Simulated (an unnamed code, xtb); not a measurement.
# Ligand exchange: C3H8 + SiH(SH)3 → C3H8S + SiH2(SH)2

Species: C3H8 (propane) `CCC`, singlet; SiH(SH)3, singlet; C3H8S `CC(C)S`, singlet; SiH2(SH)2, singlet. The partners trade H for SH: C–H and Si–SH bonds give way to C–SH and Si–H.

Shapes, held fixed at every level: PBE0-D4/def2-TZVP. Flexible molecules stand in one conformer, not always the lowest. Programs: unnamed code, xtb 6.7.1. The zero-point and thermal change to 298 K, harmonic and unscaled (PBE0-D4/def2-TZVP), is -7.0 kJ/mol.

| level | kind | ΔH(298 K) (kJ/mol) | less CCSD(T)/CBS estimate |
| --- | --- | --- | --- |
| GFN0-xTB | semi-empirical | +37.7 | -57.6 |
| PBE-D4/def2-TZVPP | GGA | +98.6 | +3.3 |
| B3LYP-D4/def2-TZVPP | global hybrid | +97.5 | +2.2 |
| PBE0-D4/def2-TZVPP | global hybrid | +99.7 | +4.4 |
| wB97X-V/def2-TZVPP | range-separated hybrid | +93.1 | -2.2 |
| MP2/def2-SVP | perturbation theory | +89.0 | -6.3 |
| MP2/def2-TZVPP | perturbation theory | +96.3 | +1.0 |
| CCSD(T)/CBS estimate | coupled cluster or CI | +95.3 | 0.0 |

The highest level, CCSD(T)/CBS estimate, gives ΔH(298 K) = +95.3 kJ/mol; the levels span +37.7 to +99.7. The column of differences is taken from that level and isn't an error. No measured value is set beside it here. The CBS estimate extrapolates MP2 from def2-TZVPP and def2-QZVPP and adds CCSD(T) − MP2 in the triple-zeta set, cores frozen.

The unnamed code was a development build.
